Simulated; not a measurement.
Polarisability of the terbium ion Tb5+, [Kr] 4d10 4f7 5s2 5p5, at imaginary frequency. Method: scalar-relativistic Kohn-Sham, LDA (Slater exchange, VWN5 correlation), spin-polarised, spherical densities, finite nucleus; open shells are filled with parallel spins first (spin-orbit coupling, left out, can overturn this in heavy ions); Fermi nuclear charge, rms radius 5.06 fm; computed with a radial shooting solver on a logarithmic mesh with Libxc functionals. Response by self-consistent Sternheimer equations with the Hartree and adiabatic LDA kernel, the relativistic mass of each level held fixed and spin-orbit coupling left out.

| w (hartree) | alpha1(iw) (bohr^3) |
|---|---|
| 0.00266 | 3.509 |
| 0.0143 | 3.509 |
| 0.0360 | 3.507 |
| 0.0697 | 3.502 |
| 0.118 | 3.488 |
| 0.186 | 3.456 |
| 0.280 | 3.391 |
| 0.413 | 3.264 |
| 0.605 | 3.031 |
| 0.892 | 2.638 |
| 1.35 | 2.060 |
| 2.12 | 1.375 |
| 3.59 | 0.7558 |
| 6.94 | 0.3199 |
| 17.5 | 0.07987 |

Static values: alpha1 = 3.509 bohr^3 (0.5201 angstrom^3; uncoupled 6.157). C6 = 15.81, triple-dipole C9 = 39.32 atomic units. One-pole (London) frequency 4 C6 / (3 alpha1^2) = 1.712 hartree, against 2.705 for minus the highest occupied eigenvalue.

Cost: the calculation behind this took 1 s of wall time on one thread (processor not recorded).
